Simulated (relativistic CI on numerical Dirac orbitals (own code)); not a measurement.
Lr4+: 5f valence photoemission

Computed with this model: Dirac-Coulomb-Breit CI, orbitals from a KLI potential per configuration, model QED (radiative potential, 1s self-energy scaled to tabulated hydrogen-like ionisation energies), valence Slater integrals scaled by 0.8, multiplet model of photoemission in the sudden approximation; configurations [Rn] 5f13 → [Rn] 5f12; 300 K; Lorentzian 0.2 eV and Gaussian 0.3 eV FWHM. Energies are those of the free ion, without screening or charge transfer. The energies are binding energies and can lie tens of eV above those of solids. S is read from ⟨S²⟩ = S(S + 1).

Field parameters in Wybourne normalisation; cubic f-shell fields have B⁴₄ = √(5/14) B⁴₀ and B⁶₄ = −√(7/2) B⁶₀. The field is a parameter set, without covalency.

free ion: ground-state S = 0.50, centroid 61.18 eV. Peaks (eV, height): 59.0 (100), 59.5 (77), 61.0 (40), 61.5 (48), 62.1 (59), 63.5 (27), 64.1 (53).

Oh, B40 = -1070, B60 = -2960 cm⁻¹: ground-state S = 0.50, centroid 61.18 eV. Peaks (eV, height): 59.1 (100), 59.5 (75), 61.0 (41), 61.6 (49), 62.1 (63), 63.6 (25), 64.1 (54).

Oh, B40 = -6270, B60 = -2980 cm⁻¹: ground-state S = 0.50, centroid 61.19 eV. Peaks (eV, height): 59.2 (100), 61.0 (36), 61.7 (52), 62.2 (42), 63.6 (24), 64.1 (44).

Oh, B40 = 7820, B60 = 2150 cm⁻¹: ground-state S = 0.50, centroid 61.20 eV. Peaks (eV, height): 59.1 (100), 61.0 (28), 61.7 (55), 62.2 (46), 64.1 (40).

Oh, B40 = 9950, B60 = 360 cm⁻¹: ground-state S = 0.50, centroid 61.19 eV. Peaks (eV, height): 59.1 (100), 61.0 (31), 61.7 (54), 64.1 (42).

Strongest unbroadened transitions for Oh, B40 = -6270, B60 = -2980 cm⁻¹:

| Energy (eV) | Relative strength |
| --- | --- |
| 58.99 | 51.6 |
| 59.00 | 56.7 |
| 59.14 | 42.9 |
| 59.17 | 100.0 |
| 59.23 | 84.6 |
| 59.27 | 42.5 |
| 59.61 | 40.5 |
| 59.75 | 27.9 |
| 60.99 | 97.2 |
| 61.49 | 31.8 |
| 61.64 | 65.1 |
| 61.68 | 47.8 |
| 61.71 | 28.5 |
| 62.12 | 43.8 |
| 62.31 | 54.4 |
| 63.53 | 41.0 |
| 64.05 | 58.6 |
| 64.10 | 45.6 |
